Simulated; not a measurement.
Reactions of `C[S][Sn][Cl]`.

Computed with an electronic-structure code on PBE0-D4/def2-TZVP structures; ΔE is electronic, products minus reactants. CCSD(T)/CBS adds triple-zeta CCSD(T) − MP2 to the extrapolated MP2 energy (def2 sets, frozen cores). This one scheme is used for every species. Functionals use def2-TZVPP. Elements past krypton have def2 core potentials. For Br, In, Sn outer-core shells are correlated without core-valence functions, which leaves a few kJ/mol of doubt a bond. Scalar relativity is left out up to krypton. One conformer a species, not always the lowest.

| reaction | r2SCAN-D4 (kcal/mol) | CCSD/CBS(def2) (kcal/mol) | B2PLYP (kcal/mol) | PBE0-D4 (kcal/mol) |
| --- | --- | --- | --- | --- |
| `C[S][Sn][Cl]` + `CNC` → `C[N](C)[Sn][Cl]` + CH₃SH | 11.5 | 10.5 | 10.8 | 12.7 |
| `C[S][Sn][Cl]` + H₂S → `C[S][Sn][SH]` + HCl | 7.6 | 7.8 | 8.4 | 7.3 |
| `C[S][Sn][Cl]` + H₂S → `[SH][Sn][Cl]` + CH₃SH | 0.1 | -0.3 | -0.3 | 0.1 |
| `C[S][Sn][Cl]` + NH₃ → `C[S][Sn][NH2]` + HCl | 25.4 | 24.4 | 24.9 | 25.8 |
| `C[S][Sn][Cl]` + `[OH][In]([OH])[Br]` → `C[O][In]([OH])[Br]` + `[SH][Sn][Cl]` | 11.5 | 11.2 | 11.0 | 11.9 |
| `C[S][Sn][Cl]` + CH₃OH → `C[O][Sn][S]C` + HCl | 20.5 | 20.3 | 20.4 | 21.9 |

Give the CCSD(T)/CBS values in the same order. (Estimate.)

Computed: 9.9, 7.2, 0.4, 24.2, 11.9, 19.6 kcal/mol.

Largest T1 diagnostic: 0.017, for `C[N](C)[Sn][Cl]`.

Wall times of runs on species here (2 to 11 atoms): PBE0-D4/def2-TZVPP single point (14 runs), 0.2 to 7.5 s each; PBE0-D4/def2-TZVP vibrational analysis (9 runs), 1.5 s to 2.9 min each. They ran on 2 to 4 threads of various AMD EPYC, Arm Neoverse and Intel Xeon processors (where recorded). Some hosts were shared with other jobs. The program was a development build.
